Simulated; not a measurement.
Hs+, 107 electrons, occupied as [Rn] 5f14 6d5 7s2. Calculated with a radial shooting solver on a logarithmic mesh with Libxc functionals: Dirac Kohn-Sham, exchange-only PBE, spin-unpolarised, spherical densities, finite nucleus; open shells fill j = l - 1/2 first; Fermi nuclear charge, rms radius 5.97 fm (estimated from 0.836 A^(1/3) + 0.57 fm).

Spin-orbit splittings of the eigenvalues, e(l+1/2) - e(l-1/2), with zeta = 2 splitting/(2l+1) and mean radii in bohr:

| shell | occ. | splitting (eV) | zeta (eV) | <r> j=l-1/2 | <r> j=l+1/2 |
|---|---|---|---|---|---|
| 2p | 6 | 8832 | 5888 | 0.03386 | 0.04655 |
| 3p | 6 | 2117 | 1411 | 0.1056 | 0.1282 |
| 3d | 10 | 378.3 | 151.3 | 0.1095 | 0.1158 |
| 4p | 6 | 594.1 | 396.0 | 0.2404 | 0.2822 |
| 4d | 10 | 99.61 | 39.84 | 0.2742 | 0.2855 |
| 4f | 14 | 28.84 | 8.240 | 0.2655 | 0.2708 |
| 5p | 6 | 164.7 | 109.8 | 0.4980 | 0.5824 |
| 5d | 10 | 23.76 | 9.506 | 0.6225 | 0.6491 |
| 5f | 14 | 4.486 | 1.282 | 0.7938 | 0.8146 |
| 6p | 6 | 30.45 | 20.30 | 1.113 | 1.363 |
| 6d | 5 | 2.059 | 0.8235 | 1.912 | 2.065 |

Run time: the calculation behind this took 0.19 s (wall time) on one thread (processor not recorded).
